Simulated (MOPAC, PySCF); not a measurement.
[Zr(OH)4(pyridine)], neutral singlet in the gas phase. 

Cartesian coordinates (Å):
```xyz
20

Zr    -0.2938    -0.0542    -0.0840
O     -1.0351    -1.8880     0.2771
H     -1.1451    -2.2470     1.1732
O     -1.2826     1.2836    -1.2131
H     -1.4910     2.1821    -0.9077
O     -0.5675     0.7482     1.6695
H     -0.7513     1.1392     2.5325
O      1.6693     0.0169    -0.2598
H      2.4638     0.3009     0.2135
C      0.2165    -2.2462    -4.8343
C      0.1848    -3.0442    -3.6813
C     -0.0302    -2.4292    -2.4412
N     -0.2035    -1.0976    -2.3192
C     -0.1878    -0.3288    -3.4269
C      0.0214    -0.8635    -4.7046
H      0.3845    -2.6981    -5.8241
H      0.3207    -4.1340    -3.7361
H     -0.0952    -2.9914    -1.4955
H     -0.3756     0.7423    -3.2479
H      0.0260    -0.2005    -5.5818
```
Charge 0, multiplicity 1.

All levels are single points at this geometry (PBE-D3(BJ)/def2-SVP); Pople sets use spherical d functions. Orbital energies aren't observables, and empty levels follow the basis.

```
level                                     HOMO (eV)  LUMO (eV)  gap (eV)  dipole (D)  vertical IE, Delta-SCF (eV)
----------------------------------------  ---------  ---------  --------  ----------  ---------------------------
PBE-D3(BJ)/def2-TZVP in PySCF                 -6.20      -2.27      3.93        1.45                            –
TPSSh-D3(BJ)/def2-TZVP in PySCF               -6.91      -1.77      5.14        1.52                            –
B3LYP/6-311+G** (LANL2DZ on Zr) in PySCF      -7.56      -1.62      5.94        1.46                            –
B3LYP/6-31G* (LANL2DZ on Zr) in PySCF         -7.13      -1.15      5.99        1.33                         8.94
M06-2X/6-31G* (LANL2DZ on Zr) in PySCF        -8.68      -0.17      8.51        1.36                            –
PBE/6-31G* (LANL2DZ on Zr) in PySCF           -5.74      -1.88      3.86        1.26                            –
SVWN5/6-31G* (LANL2DZ on Zr) in PySCF         -5.91      -2.06      3.85        1.21                            –
HF/6-31G* (LANL2DZ on Zr) in PySCF            -9.47       2.18     11.65        1.49                            –
PM6 in MOPAC                                 -10.10      -0.12      9.98        1.58                            –
```
